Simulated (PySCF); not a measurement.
Correlation energy of Es⁷⁷⁺ (einsteinium, charge +77)

Starting occupation: [Ar] 3d4, 3d3/2 with m_j = -3/2, -1/2, +1/2, +3/2. Computed with PySCF 2.14 in an uncontracted even-tempered set (15 s from 31 bohr⁻², ratio 2.8; 13 p from 40 bohr⁻², ratio 2.8; 8 d from 40 bohr⁻², ratio 2.8; 3 f from 130 bohr⁻², ratio 3), with X2C-1e with screened-nucleus spin-orbit coupling, Gaussian nucleus. Frozen: [Ne]; 12 electrons correlated; the 72 highest virtual spinors left out.

MP2 pair energies summed by pair of shells (mhartree):

```csv
pair,energy,share (%)
3p3/2-3p3/2,-178.70,32.7
3d3/2-3p3/2,-123.87,22.7
3d3/2-3d3/2,-81.26,14.9
3p1/2-3p3/2,-34.78,6.4
3p3/2-3s1/2,-32.16,5.9
3d3/2-3s1/2,-31.78,5.8
3d3/2-3p1/2,-26.83,4.9
3p1/2-3s1/2,-15.07,2.8
3s1/2-3s1/2,-11.26,2.1
3p1/2-3p1/2,-10.00,1.8
```

Total MP2 correlation energy: -545.71 mhartree.

At this charge the one-electron X2C treatment keeps the bare 1/r₁₂, with no two-electron picture change or Breit term. The effect here is smaller than on the frozen 1s shell.

Timing: the PySCF run behind this took 1.6 s (wall time) on one thread of Arm Neoverse N1. The host was shared with other jobs, which can slow a run. Work shared with other runs, such as the integrals, isn't counted.
